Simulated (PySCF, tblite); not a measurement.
Structures optimised with GFN2-xTB, isolated species. One conformer each, none proved a minimum here. Atom numbers follow the mapped SMILES. Open shells are treated by occupation alone.

Task: Order the C–C distances, shortest first.
A. C4–C5 in `[NH2:1]/[C:2]([F:3])=[CH:4]/[CH:5]=[NH2+:6]` (charge +1) with C2–C4–C5–N6 0°
B. C7–C8 in `[CH3:1][CH2:2][CH2:3][P@+:4]1([CH3:5])[CH2:6][C@@H:7]1[CH3:8]` (charge +1) with C1–C2–C3–P4 -56°, C2–C3–P4–C5 -56°
C. C1–C2 in `[CH2:1]=[C:2]1[CH2:3][CH2:4][C@@:5]([CH3:6])([O:7])[CH2:8]1` (doublet state) with C1–C2–C3–C4 -173°, C2–C3–C4–C5 22°, C3–C4–C5–C6 75°, C4–C5–C8–C2 40°
D. C2–C3 in `[O:1]=[CH:2]/[C:3]([F:4])=[CH:5]\[CH:6][OH:7]` (doublet state) with O1–C2–C3–F4 180°, C3–C5–C6–O7 180°, C5–C6–O7–H 0°
E. C5–C7 in `[CH3:1][CH:2]([CH3:3])[P-:4][C:5]([CH3:6])([CH3:7])[CH3:8]` (charge -1) with C1–C2–P4–C5 134°

Result: C (1.324 Å), A (1.391 Å), D (1.428 Å), B (1.504 Å), E (1.530 Å).

- 1.324 Å: drawn double, ends: carbon bonded to C and 2 H; carbon bonded to 3 C
- 1.391 Å: drawn single, alkene CH carbon to C=N carbon
- 1.428 Å: drawn single in a drawing that doesn't fit all lengths, ends: carbon bonded to C, O and H; carbon bonded to 2 C and F
- 1.504 Å: drawn single, sp3 carbon bound to phosphorus to methyl carbon
- 1.530 Å: drawn single, sp3 carbon bound to phosphorus to methyl carbon

Task: Order these C–C–C angles, narrowest first.
A. C3–C2–C8 in `[CH2:1]=[C:2]1[CH2:3][CH2:4][C@@:5]([CH3:6])([O:7])[CH2:8]1` (doublet state) with C1–C2–C3–C4 -173°, C2–C3–C4–C5 22°, C3–C4–C5–C6 75°, C4–C5–C8–C2 40°
B. C6–C7–C8 in `[CH3:1][CH2:2][CH2:3][P@+:4]1([CH3:5])[CH2:6][C@@H:7]1[CH3:8]` (charge +1) with C1–C2–C3–P4 -56°, C2–C3–P4–C5 -56°
C. C2–C4–C5 in `[NH2:1]/[C:2]([F:3])=[CH:4]/[CH:5]=[NH2+:6]` (charge +1) with C2–C4–C5–N6 0°
D. C2–C3–C5 in `[O:1]=[CH:2]/[C:3]([F:4])=[CH:5]\[CH:6][OH:7]` (doublet state) with O1–C2–C3–F4 180°, C3–C5–C6–O7 180°, C5–C6–O7–H 0°

Result: A (108.8°), B (119.4°), C (126.4°), D (128.3°).

The numbers are calculated, not measured.
